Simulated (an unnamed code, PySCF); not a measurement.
B(H)(Me)2(PH3) (C₂H₁₀BP), SMILES CBC.P (of its parts, which are bonded in the computed structure), neutral, multiplicity 1.

Coordinates come from a B3LYP-D3(BJ)/def2-SVP optimisation. The structure was generated by enumeration; whether it is a known compound was not checked.

Vertical ionisation energy (IE) and electron affinity (EA) in eV. Rows of orbital energies are one-electron estimates. Where ΔSCF, EOM or ADC give a negative EA the extra electron is unbound and the value depends on the basis.

```json
[
 {"level": "−ε(HOMO), −ε(LUMO), r2SCAN/def2-TZVP (PySCF)", "IE": "6.80", "EA": "0.28"},
 {"level": "−ε(HOMO), −ε(LUMO), PBE/def2-TZVP (PySCF)", "IE": "6.54", "EA": "0.60"},
 {"level": "ΔSCF, PBE0/def2-SVPD (unnamed code), final states of multiplicity 2 and 2", "IE": "9.85", "EA": "-1.29"},
 {"level": "ΔSCF, PBE/def2-SVPD (unnamed code), final states of multiplicity 2 and 2", "IE": "9.55", "EA": "-1.12"}
]
```

**Question.** What vertical singlet–triplet gap does ΔSCF give with PBE0/def2-SVPD (unnamed code) and with PBE/def2-SVPD (unnamed code)? (An estimate is asked for; the answer gives what the named calculation found.)

**Answer.** 6.50 and 6.17 eV (triplet above singlet where positive).
